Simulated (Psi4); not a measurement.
The aim was a calculation of CH$_{3}$Se$_{2}$ (SMILES C[Se][Se]), doublet, at a GFN2-xTB geometry with HF/cc-pVDZ (Psi4 1.11).

The Psi4 input:
```
memory 2 GB

molecule {
0 2
  C    -2.11547240   -0.41879670    0.07488089
  Se   -0.55419547    0.77241374   -0.09237170
  Se    1.13849247   -0.64326175    0.06997820
  H    -2.07265492   -0.92307861    1.03673090
  H    -3.00980833    0.19220440    0.00649221
  H    -2.09080048   -1.14751331   -0.73112931
}

set basis cc-pvdz
set reference uhf
set scf_type ri

energy('scf')
print_variables()
```

It wrote (shortened):

```
Traceback (most recent call last):
  File "psi4", line 375, in <module>
  File "<string>", line 27, in <module>

RuntimeError:
Fatal Error: RI is not a valid choice
The most recent 5 function calls were:

psi::PsiException::PsiException(std::__cxx11::basic_string<char, std::char_traits<char>, std::allocator<char> >, char const*, int)
psi::Data::assign(std::__cxx11::basic_string<char, std::char_traits<char>, std::allocator<char> >)
psi::Options::set_global_str(std::__cxx11::basic_string<char, std::char_traits<char>, std::allocator<char> > const&, std::__cxx11::basic_string<char, std::char_traits<char>, std::allocator<char> > const&)

Printing out the relevant lines from the Psithon --> Python processed input file:
      H    -2.09080048   -1.14751331   -0.73112931
    """)
    core.IO.set_default_namespace("")
    core.set_global_option("BASIS", "cc-pvdz")
    core.set_global_option("REFERENCE", "uhf")
--> core.set_global_option("SCF_TYPE", "ri")
    energy('scf')
    print_variables()

!----------------------------------------------------------------------------------!
!                                                                                  !
! Fatal Error: RI is not a valid choice                                            !
! The most recent 5 function calls were:                                           !
! psi::PsiException::PsiException(std::__cxx11::basic_string<char,                 !
!     std::char_traits<char>, std::allocator<char> >, char const*, int)            !
! psi::Data::assign(std::__cxx11::basic_string<char, std::char_traits<char>,       !
!     std::allocator<char> >)                                                      !
! psi::Options::set_global_str(std::__cxx11::basic_string<char,                    !
!     std::char_traits<char>, std::allocator<char> > const&,                       !
!     std::__cxx11::basic_string<char, std::char_traits<char>,                     !
!     std::allocator<char> > const&)                                               !
!                                                                                  !
!----------------------------------------------------------------------------------!
```

Task: Diagnose this run.

Result: scf_type has a value that isn't offered. The program stops before any SCF cycle: `Fatal Error: RI is not a valid choice`. Mend: df, pk, direct or cd, or the default.
```diff
 set reference uhf
-set scf_type ri
```
The mended run converges to -4837.99147 Eh.
